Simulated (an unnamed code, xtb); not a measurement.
## CClLiSi: which of two structures lies lower

Structure X is a singlet given by its coordinates and structure Y is a singlet given by its coordinates. Both are isolated molecules in the gas phase, relaxed with B3LYP-D3(BJ)/def2-SVP.

X (Å):

```csv
atom,x (Å),y (Å),z (Å)
C,1.5903,0.6856,-2.4670
Cl,0.3196,0.8203,-1.2828
Li,1.3537,2.6368,-2.5122
Si,2.7995,0.6070,-3.6008
```

Close contacts (Å): C1–Cl2 1.74, C1–Li3 1.97, C1–Si4 1.66, Cl2–Li3 2.42, Li3–Si4 2.72.

Y (Å):

| atom | x (Å) | y (Å) | z (Å) |
| --- | --- | --- | --- |
| C | 2.3722 | 0.8412 | -3.0454 |
| Cl | -0.3321 | 0.4778 | -0.6782 |
| Li | 2.9916 | 2.3567 | -4.0185 |
| Si | 1.0621 | 1.1931 | -2.0574 |

Close contacts (Å): C1–Li3 1.90, C1–Si4 1.68, Cl2–Si4 2.09, Li3–Si4 2.99.

Task: Estimate which is lower in electronic energy at CCSD(T)/def2-TZVPP, and by roughly how much.

Result: The CCSD(T)/def2-TZVPP calculation puts structure X lower, by 15.8 kcal/mol.

Level by level:

| level | geometry | E(Y) − E(X) (kcal/mol) | departure from the last row (kcal/mol) | job, with rough time for the two |
| --- | --- | --- | --- | --- |
| B3LYP-D3(BJ)/def2-SVP | B3LYP-D3(BJ)/def2-SVP | +21.1 | +5.4 | optimisation, 2 min |
| HF/def2-TZVPP | B3LYP-D3(BJ)/def2-SVP | +19.3 | +3.6 | part of the CCSD(T) run |
| MP2/def2-TZVPP | B3LYP-D3(BJ)/def2-SVP | +22.2 | +6.4 | part of the CCSD(T) run |
| CCSD(T)/def2-TZVPP | B3LYP-D3(BJ)/def2-SVP | +15.8 |  | single point, 76 s |

None of the levels shown reverses the order. The largest departure from CCSD(T)/def2-TZVPP is that of MP2/def2-TZVPP, 6.4 kcal/mol. Levels run at GFN2-xTB geometries aren't shown.

With harmonic frequencies from B3LYP-D3(BJ)/def2-SVP (ideal gas, rigid rotor, one conformer each, 298.15 K, 1 atm): the zero-point term adds −0.6 kcal/mol; ΔH is +15.5 and ΔG +14.2 kcal/mol.

The T1 diagnostic of structure Y is large, so the coupled-cluster value is less sure. The correlated steps freeze 11 core orbitals; the last core shell of Li is correlated, in a basis made for valence electrons. Codes used: unnamed code; the last row on 1 thread of Intel(R) Xeon(R) Processor @ 2.50GHz (Skylake/Cascade Lake) on a shared host.
